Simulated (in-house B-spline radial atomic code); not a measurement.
Ionisation energies along the 25-electron series, configuration [Ar] 3d7, as differences of self-consistent energies. NIST's values go from ground level to ground level; the uncertainty of those that are theory runs from under 0.1 % in few-electron ions to several per cent in heavy many-electron ones. Computed with a radial B-spline atomic code at the basis-set limit: non-relativistic Hartree-Fock, average of the configuration, point nuclei.

For ions that NIST doesn't list, the configuration is carried over from the isoelectronic series.

This level leaves out relativity, spin-orbit splitting included, which matters for heavy ions.

```tsv
ion	configuration after	ionisation energy (eV)	IE/(q+1)² (eV)	-ε less Coulomb ΔSCF (eV)	tabulated value (eV)	tabulated kind	computed minus tabulated (eV)
Fm75+	[Ar] 3d6	9794.6	1.6957	3.1911	9770	tabulated theory	25
Md76+	[Ar] 3d6	10040.6	1.6935	3.1919	10020	tabulated theory	21
No77+	[Ar] 3d6	10289.6	1.6913	3.1926	10270	tabulated theory	20
Lr78+	[Ar] 3d6	10541.7	1.6891	3.1933	10520	tabulated theory	22
Rf79+	[Ar] 3d6	10796.7	1.687	3.1941	10780	tabulated theory	17
Db80+	[Ar] 3d6	11054.8	1.6849	3.1948	11040	tabulated theory	15
Sg81+	[Ar] 3d6	?	?	?	?	tabulated theory	?
Bh82+	[Ar] 3d6	11580.0	1.6809	3.1961	11560	tabulated theory	20
Hs83+	[Ar] 3d6	11847.2	1.679	3.1968	11830	tabulated theory	17
Mt84+	[Ar] 3d6	?	?	?	?	tabulated theory	?
Ds85+	[Ar] 3d6	12390.6	1.6753	3.1981	12380	tabulated theory	11
Rg86+	[Ar] 3d6	?	?	?	-	-	-
Cn87+	[Ar] 3d6	12946.0	1.6718	3.1993	-	-	-
Fl89+	[Ar] 3d6	13513.6	1.6683	3.2005	-	-	-
Mc90+	[Ar] 3d6	13801.9	1.6667	3.2011	-	-	-
Lv91+	[Ar] 3d6	14093.3	1.6651	3.2017	-	-	-
Ts92+	[Ar] 3d6	14387.7	1.6635	3.2022	-	-	-
Og93+	[Ar] 3d6	14685.1	1.662	3.2028	-	-	-
```

**Question.** Fill in the row of Sg81+.

**Answer.** ionisation energy (eV): 11315.9; IE/(q+1)² (eV): 1.6829; -ε less Coulomb ΔSCF (eV): 3.1954; tabulated value (eV): 11300; computed minus tabulated (eV): 16.

**Question.** Fill in the row of Mt84+.

**Answer.** ionisation energy (eV): 12117.4; IE/(q+1)² (eV): 1.6771; -ε less Coulomb ΔSCF (eV): 3.1974; tabulated value (eV): 12100; computed minus tabulated (eV): 17.

**Question.** Fill in the row of Rg86+.

**Answer.** ionisation energy (eV): 12666.8; IE/(q+1)² (eV): 1.6735; -ε less Coulomb ΔSCF (eV): 3.1987.

Cost: 36 timed runs behind this took 0.03 to 0.11 s of wall time each (median 0.05 s), on one thread (processor not recorded).
